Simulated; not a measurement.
All-electron atom: Rf IV in [Rn] 5f14 7s1.

Method: Dirac Kohn-Sham, exchange-only B88, spin-unpolarised, spherical densities, finite nucleus; Fermi nuclear charge, rms radius 5.95 fm (estimated from 0.836 A^(1/3) + 0.57 fm); computed with a radial shooting solver on a logarithmic mesh with Libxc functionals.

Energy parts (hartree):
part                    energy
total              -38707.2357
kinetic             51356.7353
electron-nucleus  -103506.1372
Hartree             14042.8750
exchange             -600.7087

Orbitals (lengths in bohr, moments of r in powers of bohr; <r^-3> diverges for s and p1/2; r(90%) holds 90 % of the orbital's charge):
orbital  occ.  eigenvalue (hartree)       <r^4>  r(90%)  <r^-3>   <1/r>  small-component weight
1s1/2       2             -5775.513   9.893e-08  0.0212       -   155.8                1.71e-01
2s1/2       2             -1133.889  0.00001250  0.0741       -   40.68                4.13e-02
2p1/2       2             -1100.517   6.791e-06  0.0632       -   40.87                4.17e-02
2p3/2       4             -836.1727  0.00001646  0.0792   55720   26.31                3.32e-02
3s1/2       2             -297.7213   0.0004451   0.180       -   14.53                1.44e-02
3p1/2       2             -281.8756   0.0003663   0.172       -   14.49                1.44e-02
3p3/2       4             -219.0561   0.0006946   0.202   14610   10.61                1.19e-02
3d3/2       4             -194.1783   0.0004254   0.179    2632   10.51                1.18e-02
3d5/2       6             -182.5083   0.0005050   0.187    1864   9.848                1.12e-02
4s1/2       2             -81.81144    0.008541   0.374       -   6.223                5.49e-03
4p1/2       2             -74.28972    0.008391   0.374       -   6.126                5.40e-03
4p3/2       4             -56.93954     0.01469   0.429    4122   4.802                4.42e-03
4d3/2       4             -45.12446     0.01438   0.429   715.6   4.632                4.20e-03
4d5/2       6             -42.12261     0.01660   0.444   490.6   4.396                3.98e-03
4f5/2       6             -26.55554     0.01470   0.433   129.6   4.168                3.63e-03
4f7/2       8             -25.70260     0.01572   0.440   119.1   4.080                3.54e-03
5s1/2       2             -20.11247      0.1336   0.741       -   2.846                1.97e-03
5p1/2       2             -16.91314      0.1511   0.765       -   2.737                1.86e-03
5p3/2       4             -12.25953      0.2688   0.884    1097   2.223                1.48e-03
5d3/2       4              -7.58753      0.3954   0.976   165.9   2.006                1.24e-03
5d5/2       6              -6.90821      0.4659    1.02   111.1   1.909                1.16e-03
6s1/2       2              -3.80570       3.035    1.62       -   1.193                4.93e-04
6p1/2       2              -2.80525       4.579    1.80       -   1.073                4.06e-04
6p3/2       4              -2.03854       9.702    2.17   167.4  0.8559                2.77e-04
5f5/2       6              -1.67958       2.020    1.45   17.60   1.431                6.94e-04
5f7/2       8              -1.56931       2.324    1.50   15.66   1.388                6.60e-04
7s1/2       1              -1.00027       96.83    3.87       -  0.4660                8.90e-05
6d3/2       0              -0.98185       39.88    3.12   13.51  0.6050                1.36e-04
6d5/2       0              -0.92818       48.41    3.27   8.676  0.5720                1.22e-04
7p1/2       0              -0.77740       173.6    4.48       -  0.4016                6.79e-05
7p3/2       0              -0.66204       303.8    5.15   27.67  0.3462                5.42e-05

The highest occupied level is 7s1/2 at -27.219 eV. For comparison, the ionisation energy in NIST's Atomic Spectra Database is 31.87 eV (theoretical). In exact Kohn-Sham theory the highest level is minus the ionisation energy, but local and semilocal functionals leave it too shallow, through self-interaction and a potential that decays too fast; potentials with the right tail come closer. The density falls to 0.001 e/bohr^3 at r = 3.83 bohr.

Beside tabulated values, note that spin-unpolarised runs miss the spin-polarisation part of the exchange energy of open shells.

Time and hardware: the calculation behind this took 0.23 s of wall time on one thread (processor not recorded).
